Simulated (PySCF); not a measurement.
A PySCF script (with the pyscf-properties extension) for the NMR shieldings of SMILES F[C]1=C(C2CC2)[O][GeH2]1, C5H7FGeO, on a GFN2-xTB geometry:

```python
import basis_set_exchange as bse
import numpy as np
from pyscf import gto, dft
from pyscf.prop import nmr

atoms = """
F     1.455632    0.601911    2.252178
C     1.486992    0.361154    0.923848
C     0.466460    0.105214    0.089382
C    -0.969310    0.005013    0.316350
C    -1.910724    0.473409   -0.766734
C    -1.767513   -0.982964   -0.499374
O     0.987470   -0.075144   -1.171276
Ge    2.739514    0.213810   -0.554740
H    -1.252675    0.166841    1.348614
H    -2.813402    0.977624   -0.458099
H    -1.459935    0.868693   -1.663488
H    -2.569804   -1.506443   -0.002695
H    -1.218719   -1.575737   -1.214341
H     3.533879   -1.039548   -0.836863
H     3.287722    1.414157   -1.290329
"""
names = dict.fromkeys(["F", "C", "O", "Ge", "H"], "pcSseg-1")
basis = {el: gto.basis.parse(bse.get_basis(n, elements=[el], fmt="nwchem")) for el, n in names.items()}
mol = gto.M(atom=atoms, basis=basis, charge=0, verbose=0)
mf = dft.RKS(mol, xc="PBE0")
mf.grids.level = 2
mf.grids.alignment = dft.numint.BLKSIZE   # the property module wants whole blocks of grid points
mf.conv_tol = 1e-9
mf.kernel()

calc = nmr.RKS(mf)   # GIAO
C = mf.mo_coeff
Co = C[:, mf.mo_occ > 0]
resp = mf.gen_response(singlet=True, hermi=2)
def vind(x):   # induced exchange potential for any number of trial vectors
    d = np.einsum("pi,xij,qj->xpq", C, 2 * x.reshape(-1, C.shape[1], Co.shape[1]), Co, optimize=True)
    return np.einsum("xpq,pi,qj->xij", resp(d - d.transpose(0, 2, 1)), C, Co, optimize=True).ravel()
mo1, _ = nmr.rhf.solve_mo1(calc, with_cphf=vind)
sigma = calc.kernel(mo1)
for i, s in enumerate(sigma):   # ppm
    print("%2d %-2s %9.2f" % (i, mol.atom_pure_symbol(i), np.trace(s) / 3))
```

Q: Give the expected output.

A: 
```
 0 F     339.73
 1 C      39.46
 2 C      14.67
 3 C     174.66
 4 C     179.15
 5 C     179.16
 6 O     274.85
 7 Ge   1296.18
 8 H      29.92
 9 H      30.97
10 H      30.59
11 H      30.97
12 H      30.59
13 H      25.54
14 H      25.54
```

These numbers come from an equivalent density-fitted implementation of the same equations, which agrees with the script to about 0.01 ppm for H and up to a few tenths of a ppm for heavy atoms, so last digits may differ.

Relativistic effects, spin–orbit coupling among them, are left out; they matter for Ge and for the light atoms bonded to it.

Size and cost of the density-fitted run: 195 basis functions, 89 s wall time on 1 thread of an Intel Xeon, shared host; peak memory 1 GiB.
